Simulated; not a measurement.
Calculated with an electronic-structure code (gas phase, PBE0-D4/def2-TZVP geometries, no zero-point term in ΔE). CBS: MP2 limit from def2 TZ/QZ plus the TZ coupled-cluster correction, frozen cores. DFT in def2-TZVPP. B3LYP here is the variant with VWN-RPA as its local correlation; programs differ in this. For Ga outer-core shells are correlated without core-valence functions, which leaves a few kJ/mol of doubt a bond. Scalar relativity is left out up to krypton. One conformer a species, not always the lowest.

Consider the redistribution: `FC[S][GaH2]` + `FC([SiH3])B[SiH3]` → `F[CH]([GaH2])B[SiH3]` + `FCS[SiH3]`.

Q: Is it downhill or uphill in electronic energy at CCSD(T)/CBS, and by how much? (An estimate is asked.)

A: the program gave: Uphill: ΔE = +6.6 kJ/mol.

Q: What do these levels give: r2SCAN-D4, B3LYP-D4, ωB97M-V, PBE, HF/def2-QZVPP, MP2/CBS(def2)? (Estimate.)

A: Computed: r2SCAN-D4 3.0, B3LYP-D4 16.5, ωB97M-V 11.7, PBE 0.7, HF/def2-QZVPP 56.2, MP2/CBS(def2) 0.8 kJ/mol.

Largest T1 diagnostic among the species: 0.014.

From PBE to PBE0 (25 % exact exchange), in def2-TZVPP and without D4, ΔE moves by +6.2 kJ/mol. In def2-TZVPP, CCSD(T) changes the Hartree–Fock value by −50.1 kJ/mol (the triples alone add −8.3 kJ/mol) and MP2 changes it by −55.8 kJ/mol.

Wall-clock times of runs on species here (8 to 13 atoms): PBE0-D4/def2-TZVPP single point (4 runs), 1.9 to 5.5 s each; PBE0-D4/def2-TZVP vibrational analysis (3 runs), 73 s to 4 min each. They ran on 2 to 4 threads of various Arm Neoverse and Intel Xeon processors. The hosts were shared with other jobs. The program was a development build.
